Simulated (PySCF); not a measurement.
Q: What does the PBE0-D3(BJ)/def2-SVP structure of `CC1=CO[SiH2]1` look like in three dimensions?

A: 
Z-matrix in Å and degrees, rows numbered from 1:
```
C 
C   1  1.4845
C   2  1.3529  1  131.20
O   3  1.3772  2  111.87  1   179.70
Si  4  1.7377  3   86.91  2     0.12
H   1  1.1023  2  111.77  3   122.01
H   1  1.1025  2  111.72  3  -118.46
H   1  1.1017  2  111.29  3     1.76
H   3  1.0987  2  131.30  1    -0.30
H   5  1.4901  2  120.28  1    71.66
H   5  1.4900  2  120.58  1   -70.92
```

The C–C distances run from 1.353 Å (C2=C3, drawn double) to 1.484 Å (C1–C2, drawn single), a spread of 0.131 Å. Si5 (oxygen-bound silicon) has angles from 78.1° to 120.6°. The 5 heavy atoms lie in one plane (0.001 Å rms). The 4-membered ring C2–C3–O4–Si5 has internal angles of 78.1° to 111.9°; it is planar, 0.00 Å rms from its mean plane, widest ring torsion 0°.

Method used: PySCF 2.14.0, PBE0-D3(BJ)/def2-SVP geometry optimisation, gas phase.

Stationary, but not proved a minimum.

Timing: the PBE0-D3(BJ)/def2-SVP geometry optimisation behind this (11 atoms in its input) took 23 s of wall time on one thread of Arm Neoverse V1, with a peak memory of 0.43 GiB. The host was shared with other jobs, which can slow a run.
